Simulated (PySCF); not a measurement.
## Tl(NC)3 at several levels of theory

Computed with PySCF 2.14.0 (density fitting, no spin-orbit coupling) at the geometry relaxed with PBE0:

```xyz
7
Tl(NC)3 (singlet)
Tl    0.0000    0.0000    0.0000
N     2.0776    0.0000    0.0000
C     3.2599    0.0000    0.0000
N    -1.0388    1.7992    0.0000
C    -1.6299    2.8232    0.0000
N    -1.0388   -1.7992    0.0000
C    -1.6300   -2.8231    0.0000
```

| level | basis | state | HOMO (eV) | gap (eV) | charge on Tl1 (e) | dipole about the centre of mass (D) | largest force component (eV/Å) |
| --- | --- | --- | --- | --- | --- | --- | --- |
| PBE0 | Tl def2-SVP with ECP60, N def2-SVP, C def2-SVP | singlet | -9.17 | 5.13 | 1.03 | 0.00 | 0.01 |
| PBE0 | Tl def2-TZVP with ECP60, N def2-TZVP, C def2-TZVP | singlet | -9.33 | 5.19 | 1.02 | 0.00 | 0.88 |

Charges are Mulliken's, which hang on the basis. The relaxation used the grid (50, 194), these runs (75, 302) or, all-electron (x2c bases, spin-free X2C Hamiltonian), (99, 590).

A further run in the first row's basis gives HOMO (eV) -10.63, gap (eV) 7.70, charge on Tl1 (e) 0.98, dipole about the centre of mass (D) 0.00, largest force component (eV/Å) 0.51. Which level was it?
A. wB97X
B. CAM-B3LYP

B. The others give HOMO -11.71 eV (wB97X).

In the first row's basis the gap widens with exact exchange: 5.1 eV for PBE0 (a fixed share); 7.7 to 9.9 eV for CAM-B3LYP, wB97X (rising or full at long range).

Run times: 4 timed runs behind this (inputs of 7 atoms) needed 8.2 to 26 s of wall time each, on 2 threads of Arm Neoverse V1. The hosts were shared with other jobs, which can slow a run.
